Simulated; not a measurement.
Reactions of C2H8AlNSi, SMILES `[CH3][Al]1[NH][SiH]1C`.

Gas-phase electronic energies from the program, PBE0-D4/def2-TZVP geometries. CCSD(T)/CBS is the MP2 limit (def2-TZVPP, def2-QZVPP) plus CCSD(T) − MP2 in def2-TZVPP, frozen cores. This one scheme is used for every species, atoms too. DFT in def2-TZVPP. B3LYP here is the variant with VWN-RPA as its local correlation; programs differ in this. No spin–orbit coupling; open shells (•) take unrestricted orbitals. Spin–orbit coupling would lower the free atoms: a little for Al, C, Si. def2 core potentials past Kr. Bonds to Ge, Sn are less sure, by a few kJ/mol each and by 10 to 20 or more in all where they break to atoms, as the def2 sets lack core-valence functions. Scalar relativity is left out up to krypton. One conformer a species, not always the lowest.

| reaction | B3LYP-D4 (kJ/mol) | B2PLYP (kJ/mol) | PBE0-D4 (kJ/mol) | r2SCAN-D4 (kJ/mol) | CCSD(T)/CBS(def2) (kJ/mol) |
| --- | --- | --- | --- | --- | --- |
| `[CH3][Al]1[NH][SiH]1C` → `N=[CH][AlH][CH2][SiH3]` | 174 | 179 | 198 | 199 | 182 |
| `[CH3][Al]1[NH][SiH]1C` + `O=C=[N][SnH3]` → `[CH3][SnH2][N]=C=O` + `C[SiH]1[NH][AlH]1` | 14 | 14 | 16 | 17 | 8 |
| `[CH3][Al]1[NH][SiH]1C` → `C=C([SiH3])[NH][AlH2]` | 100 | 113 | 130 | 129 | 118 |
| `[CH3][Al]1[NH][SiH]1C` → `[CH2]` (triplet) + `C[SiH]1[NH][AlH]1` | 474 | 474 | 480 | 463 | 482 |
| `[CH3][Al]1[NH][SiH]1C` + `[CH3][Ge]([OH])([OH])[Cl]` → `C[O][Ge]([CH3])([OH])[Cl]` + `C[SiH]1[NH][AlH]1` | 94 | 100 | 101 | 102 | 101 |
| `[CH3][Al]1[NH][SiH]1C` → Al• + 2 C• + 8 H• + N• + Si• | 4597 | 4546 | 4599 | 4612 | 4599 |
| `[CH3][Al]1[NH][SiH]1C` + H₂ → `C[SiH]1[NH][AlH]1` + CH₄ | -24 | -25 | -22 | -19 | -21 |

Largest T1 diagnostic: 0.018, for Al•.

Wall-clock times of runs on species here (2 to 13 atoms): PBE0-D4/def2-TZVPP single point (11 runs), 0.05 to 7.5 s each on 2 to 4 threads, plus one NVIDIA H100 GPU for one of the runs; PBE0-D4/def2-TZVP vibrational analysis (7 runs), 0.15 s to 3.1 min each on 2 to 4 threads, plus one NVIDIA H100 GPU for one of the runs. They ran on various AMD EPYC, Arm Neoverse and Intel Xeon processors (where recorded). Some hosts and some GPUs were shared, so the times are rough. The program was a development build.
